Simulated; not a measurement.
Spin states of NbH3, started trigonal planar. Each multiplicity (1, 3) was relaxed separately, from its own PBE0/def2-TZVP with def2 ECPs geometry; that of the singlet:

```xyz
4

Nb    -0.0022    -0.0041     0.0057
H      1.7610     0.0551     0.0070
H     -0.8941     1.5182     0.0091
H     -0.8647    -1.5693    -0.0217
```

Charge 0. Energies are electronic, without zero-point terms. Only these multiplicities were tried. The multiplicity alone is fixed; the spatial state is the one that the search reached.

Results with CCSD(T)/def2-TZVP with def2 ECPs (unrestricted):

```csv
state,ΔE (kcal/mol),<S²> of the reference,point group,bonding,Hessian
broken-symmetry M_S = 0 state,3.7,1.00,C2v,"same bonds, trigonal planar",minimum
triplet,0.0,2.03,C3v,"same bonds, slightly pyramidal",not tested (no Hessian)
```

- broken-symmetry M_S = 0 state: distances Nb1–H2 1.772 Å, Nb1–H3 1.772 Å, Nb1–H4 1.792 Å; angles at Nb1 117, 121, 121°.
- triplet: distances Nb1–H2 1.788 Å, Nb1–H3 1.788 Å, Nb1–H4 1.788 Å; angles at Nb1 119, 119, 119°.

Frozen orbitals beyond the core potentials: 0. Spin–orbit coupling is left out, which matters for heavy atoms.
broken-symmetry M_S = 0 state: With <S²> = 1.00 for the reference, this M_S = 0 solution mixes singlet and triplet and is not a pure singlet.
